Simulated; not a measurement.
`CSC(F)[SiH3]` → `CS[SiH3]` + `[CH]F`  (formal loss of a carbene)

Program: an electronic-structure code. Geometries: PBE0-D4/def2-TZVP. ΔE: electronic, gas phase. CCSD(T)/CBS adds triple-zeta CCSD(T) − MP2 to the extrapolated MP2 energy (def2 sets, frozen cores). This one scheme is used for every species. Functionals use def2-TZVPP. One conformer a species, not always the lowest.

`CSC(F)[SiH3]`:

Cartesian coordinates in Å:
```
C 0.356 -1.187 1.941
S 0.594 -1.065 0.160
C -0.429 0.331 -0.231
F -1.791 0.016 -0.207
Si 0.056 0.992 -1.952
H 0.942 -2.041 2.281
H -0.693 -1.362 2.175
H 0.713 -0.288 2.446
H -0.278 1.108 0.527
H 1.342 1.723 -1.829
H 0.198 -0.142 -2.897
H -1.010 1.915 -2.416
```

`CS[SiH3]`:

```xyz
9

C     0.296    0.483   -1.414
S     0.449   -1.110   -0.556
Si   -0.267   -0.532    1.359
H    -0.741    0.818   -1.439
H     0.640    0.324   -2.436
H     0.922    1.243   -0.946
H    -0.212   -1.745    2.210
H    -1.664   -0.026    1.278
H     0.577    0.545    1.944
```

`[CH]F`:

Z-matrix (Å, degrees):
```
C
F 1 1.301
H 1 1.126 2 102.3
```

CCSD(T)/CBS gives +296.0 kJ/mol.

Q: Another level gave +294.2 kJ/mol. Which?
A. MP2/def2-TZVPP
B. B2PLYP/def2-TZVPP
C. HF/def2-TZVPP
D. CCSD(T)/def2-TZVPP

A: B. B2PLYP 294.2, HF/def2-TZVPP 237.0, MP2/def2-TZVPP 314.6, CCSD(T)/def2-TZVPP 288.6 kJ/mol.

Largest T1 diagnostic among the species: 0.018.

In def2-TZVPP, CCSD(T) changes the Hartree–Fock value by +51.6 kJ/mol (the triples alone add +5.2 kJ/mol) and MP2 changes it by +77.6 kJ/mol. The D4 term adds +11.8 kJ/mol with B3LYP and +6.4 kJ/mol with PBE0; it sums over pairs of atoms, weighted by their polarisabilities, and B3LYP, whose exchange is more repulsive, gets the larger term.

B3LYP here is the variant with VWN-RPA as its local correlation; programs differ in this.

CCSD(T)/CBS has its own doubt, a few kJ/mol and more with outer-core shells, so smaller differences from it don't rank the levels.

Wall times of runs on species here (3 to 12 atoms): PBE0-D4/def2-TZVPP single point (3 runs), 0.71 to 3.8 s each; PBE0-D4/def2-TZVP relaxation (3 runs), 6 to 41 s each; CCSD(T)/def2-TZVPP single point (3 runs), 1.8 s to 4 min each; PBE0-D4/def2-TZVP vibrational analysis (2 runs), 5.5 to 39 s each. They ran on 2 to 4 threads of Arm Neoverse V1 or Arm Neoverse V2 (where recorded). Some hosts were shared, and the program was a development build.
